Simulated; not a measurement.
Species: Pa VI. Configuration: [Rn]. Method: Dirac Kohn-Sham, BLYP, spin-unpolarised, spherical densities, finite nucleus; Fermi nuclear charge, rms radius 5.6995 fm; computed with a radial shooting solver on a logarithmic mesh with Libxc functionals.

Unscreened Slater integrals over Kohn-Sham orbitals (cm^-1). Large and small components are both included.

\begin{tabular}{lr}
integral & value \\ \hline
F0(6p3/2,6p3/2) & 111530 \\
F2(6p3/2,6p3/2) & 61539 \\
F0(6p3/2,6p1/2) & 116990 \\
G2(6p3/2,6p1/2) & 61298 \\
F0(6p3/2,6s1/2) & 121120 \\
G1(6p3/2,6s1/2) & 73613 \\
F0(6p3/2,5d5/2) & 134780 \\
F2(6p3/2,5d5/2) & 46553 \\
G1(6p3/2,5d5/2) & 13692 \\
G3(6p3/2,5d5/2) & 13346 \\
F0(6p1/2,6p1/2) & 123830 \\
F0(6p1/2,6s1/2) & 129130 \\
G1(6p1/2,6s1/2) & 89178 \\
F0(6p1/2,5d5/2) & 147130 \\
G3(6p1/2,5d5/2) & 19779 \\
F0(6s1/2,6s1/2) & 135440 \\
F0(6s1/2,5d5/2) & 157950 \\
G2(6s1/2,5d5/2) & 29387 \\
F0(5d5/2,5d5/2) & 216680 \\
F2(5d5/2,5d5/2) & 115030 \\
F4(5d5/2,5d5/2) & 78366 \\
\end{tabular}

Time and hardware: the calculation behind this needed 0.18 s on one thread (processor not recorded).
